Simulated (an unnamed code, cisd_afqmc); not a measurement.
Species: H3BO, charge 0, singlet.
wB97X-D3(BJ)/def2-SVP geometry:
```
B
O 1 1.2821
H 1 1.2061 2 144.49
H 1 1.3375 3 152.98 2 180.00
H 4 1.0034 1 75.02 3 0.00
```
Charge 0, spin multiplicity 1.

Total energies in cc-pVDZ, 12 correlated electrons, 2 frozen orbitals. Radicals and triplets start from unrestricted determinants; spin-orbit coupling is neglected. Cores are frozen in correlated methods. No relativity. AFQMC is phaseless with a CISD trial state; ± is one standard error, without the phaseless bias. Outlying blocks are dropped, and bars are widened where a walk drifts. Over all cases where full CI ran beside it in this data, AFQMC minus full CI had a median of +0.1 mEh and passed +0.4 mEh in a tenth of the cases.

| method | program | energy (Eh) | minus AFQMC/CISD (mEh) |
|---|---|---|---|
| HF | unnamed code | -101.21047 | 332.9 ± 0.2 |
| MP2 | unnamed code | -101.51728 | 26.1 ± 0.2 |
| CCSD | unnamed code | -101.53161 | 11.8 ± 0.2 |
| CCSD(T) | unnamed code | -101.54198 | 1.4 ± 0.2 |
| AFQMC/CISD | cisd_afqmc | -101.5434 ± 0.0002 | 0.0 |

The unnamed code is a quantum-chemistry and plane-wave program.
